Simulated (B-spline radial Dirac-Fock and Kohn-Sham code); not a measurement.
Subshell cross sections of Cm⁵⁺, photon energy 11400 eV

System: the Cm⁵⁺ ion, configuration [Rn] 5f5.

Model: a relativistic central-field model (Hartree-Slater potential of the initial state, Latter tail, multipole expansion of the photon field, Dirac-Fock thresholds). Program: a radial atomic solver. The asymmetry parameter β is from the dipole term alone. Kinetic energies are from the vacuum level. Open shells are spread statistically over j, without multiplet splitting.

The last column is dσ/dΩ = σ/(4π) · [1 + β P₂(cos θ)] at θ = 90° from the polarisation vector of linearly polarised light.

```
subshell  electrons  binding (eV)  kinetic (eV)  σ (kb)     β  dσ/dΩ (kb/sr)
      3s          2        6419.0        4981.0    4.41  1.77         0.0407
   3p1/2          2        6020.3        5379.7    6.55  1.57          0.112
   3p3/2          4        4920.3        6479.7    12.3  1.67          0.161
   3d3/2          4        4300.4        7099.6    9.03  1.34          0.238
   3d5/2          6        4085.5        7314.5    11.3  1.23          0.347
      4s          2        1764.8        9635.2    1.38  1.80         0.0112
   4p1/2          2        1582.1        9817.9    1.81  1.66         0.0244
   4p3/2          4        1286.6       10113.4    3.18  1.77         0.0296
   4d3/2          4         997.4       10402.6    2.03  1.40         0.0486
   4d5/2          6         943.9       10456.1    2.53  1.22         0.0787
   4f5/2          6         561.3       10838.7   0.364  0.83         0.0169
   4f7/2          8         547.3       10852.7   0.432  0.79         0.0208
      5s          2         461.7       10938.3   0.385  1.80        0.00302
   5p1/2          2         386.3       11013.7   0.466  1.67        0.00604
   5p3/2          4         313.4       11086.6   0.793  1.78        0.00687
   5d3/2          4         199.5       11200.5   0.425  1.40         0.0101
   5d5/2          6         188.3       11211.7   0.526  1.21         0.0165
   5f5/2       2.14         69.63       11330.4  0.0181  0.82       0.000848
   5f7/2       2.86         68.09       11331.9  0.0212  0.78        0.00103
      6s          2         120.6       11279.4  0.0877  1.80       0.000683
   6p1/2          2         94.40       11305.6  0.0945  1.68        0.00122
   6p3/2          4         79.75       11320.2   0.154  1.79        0.00131
```

Branching ratios of the spin-orbit partners (statistical value in brackets): 3p 1.88 (2.00), 3d 1.25 (1.50), 4p 1.75 (2.00), 4d 1.25 (1.50), 4f 1.19 (1.33), 5p 1.70 (2.00), 5d 1.24 (1.50), 5f 1.17 (1.33), 6p 1.63 (2.00).

Run: 12 s of CPU time on 1 thread of Neoverse-N1 (shared host), peak memory 0.46 GiB.

Values without a named source are computed, but for edge energies of neutral atoms, which are taken from tables.
